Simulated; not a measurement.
The numbers below are computed, except where a source is named.
The berkelium ion Bk+, configuration [Rn] 5f9 7s1. Level of theory: scalar-relativistic Kohn-Sham, exchange-only PBE, spin-unpolarised, spherical densities, point nucleus (a radial shooting solver on a logarithmic mesh with Libxc functionals).

Normalised radial functions P(r) = r R(r), r in bohr:

```
   r/bohr * 5p (the largest magnitude, 1.47, reaches the edge; | marks zero)
 0.002288                             *
 0.003176                             |*
 0.004408                             |*
  0.00612                             | *
 0.008563                             |  *
  0.01189                             |    *
   0.0165                             |     *
  0.02291                             |       *
   0.0318                             |       *
   0.0445                             |   *
  0.06177                          *  |
  0.08575                   *         |
    0.119                   *         |
   0.1666                             | *
   0.2312                             |              *
    0.321                             |         *
   0.4456                *            |
   0.6236  *                          |
   0.8657         *                   |
    1.202                      *      |
    1.668                            *|
    2.334                             *
     3.24                             *
    4.498                             *
    6.245                             *
    8.738                             *
    12.13                             *
    16.84                             *
```

5p: eigenvalue -257.66 eV, 3 radial nodes at r = 0.0556, 0.159, 0.373 bohr, <r> = 0.680 bohr, 90 % of the charge inside 0.965 bohr.

Run time: the calculation behind this took 0.2 s of wall time on one thread (processor not recorded).
